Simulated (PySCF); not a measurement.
O3, singlet, at a GFN2-xTB geometry; MP2/6-31G** in PySCF.

This input is right and runs as meant.

Input for PySCF:
```python
from pyscf import gto, scf, mp

mol = gto.Mole()
mol.atom = '''
    O    -0.069457    1.073263   -0.188815
    O     0.003625   -0.005920    0.409754
    O     0.065833   -1.067343   -0.220940
'''
mol.basis = '6-31g**'
mol.charge = 0
mol.spin = 0
mol.verbose = 4
mol.build()

mf = scf.RHF(mol)
mf.kernel()

pt = mp.MP2(mf)
pt.kernel()
print('E(MP2) = %.10f' % pt.e_tot)
mf.analyze()
```

It converges to -224.85597 Eh.

Edit:
```diff
 mf = scf.RHF(mol)
-mf.kernel()
```

What happens when this is run?

The SCF wasn't run ahead of the correlated step. The program accepts it and gives the same energy as the correct input, -224.85597 Eh, so here the slip does no harm.

Edit:
```diff
 mf = scf.RHF(mol)
-mf.kernel()
+mf.kernel
+print('E =', mf.e_tot)
 print('E(MP2) = %.10f' % pt.e_tot)
-mf.analyze()
```

Predict the outcome of the edited job.

mf.kernel was named but not called. The script prints E = 0, as no SCF has run by then; the correlated step runs the SCF itself and ends at -224.85597 Eh, so the printed SCF energy alone is wrong.

Edit:
```diff
 mol.atom = '''
-    O    -0.069457    1.073263   -0.188815
-    O     0.003625   -0.005920    0.409754
-    O     0.065833   -1.067343   -0.220940
+O    -0.06945708    1.07326302   -0.18881454
+O     0.00362457   -0.00592030    0.40975419
+O     0.06583251   -1.06734272   -0.22093965
+O     0.06583251   -1.06734272   -0.22093965
 '''
```

What happens when this is run?

The line of atom 3 was pasted twice. The program stops before any SCF cycle: `RuntimeError: Ill geometry`.

Edit:
```diff
 mol.atom = '''
-    O    -0.069457    1.073263   -0.188815
-    O     0.003625   -0.005920    0.409754
-    O     0.065833   -1.067343   -0.220940
+O    -0.13125486    2.02817317   -0.35680777
+O     0.00684944   -0.01118775    0.77432320
+O     0.12440541   -2.01698542   -0.41751543
 '''
```

Predict the outcome of the edited job.

Coordinates in bohr were typed where the program reads ångström. The run doesn't converge: `SCF not converged.`.
